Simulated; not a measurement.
Neutral radium, 88 electrons, occupied as [Hg] 6p5 7s2 6d1 (not the ground configuration). Method: Dirac Kohn-Sham, PBE, spin-unpolarised, spherical densities, finite nucleus; open shells fill j = l - 1/2 first; Fermi nuclear charge, rms radius 5.7211 fm; computed with a radial shooting solver on a logarithmic mesh with Libxc functionals.

Unscreened Slater integrals over Kohn-Sham orbitals (eV). Large and small components are both included. Empty in this configuration: 6d5/2.

integral,value
"F0(6d3/2,6d3/2)",6.7687
"F2(6d3/2,6d3/2)",3.4452
"F0(6d3/2,7s1/2)",5.9399
"G2(6d3/2,7s1/2)",2.4209
"F0(6d3/2,6p3/2)",8.2166
"F2(6d3/2,6p3/2)",3.6374
"G1(6d3/2,6p3/2)",3.8795
"G3(6d3/2,6p3/2)",2.3982
"F0(6d3/2,6p1/2)",8.4149
"G1(6d3/2,6p1/2)",3.0313
"F0(6d3/2,6d5/2)",6.5821
"F2(6d3/2,6d5/2)",3.3389
"G2(6d3/2,6d5/2)",3.3328
"G4(6d3/2,6d5/2)",2.1671
"F0(7s1/2,7s1/2)",5.4708
"F0(7s1/2,6p3/2)",6.6983
"G1(7s1/2,6p3/2)",0.75816
"F0(7s1/2,6p1/2)",6.7941
"G1(7s1/2,6p1/2)",0.47124
"F0(7s1/2,6d5/2)",5.8258
"G2(7s1/2,6d5/2)",2.5124
"F0(6p3/2,6p3/2)",11.477
"F2(6p3/2,6p3/2)",6.2543
"F0(6p3/2,6p1/2)",12.132
"G2(6p3/2,6p1/2)",6.3236
"F0(6p3/2,6d5/2)",7.8788
"F2(6p3/2,6d5/2)",3.3500
"G1(6p3/2,6d5/2)",3.4014
"G3(6p3/2,6d5/2)",2.1079
"F0(6p1/2,6p1/2)",12.963
"F0(6p1/2,6d5/2)",8.0492
"G3(6p1/2,6d5/2)",1.6302
"F0(6d5/2,6d5/2)",6.4108
"F2(6d5/2,6d5/2)",3.2527
"F4(6d5/2,6d5/2)",2.1126

Timing: the run behind this took 0.21 s on one thread (processor not recorded).
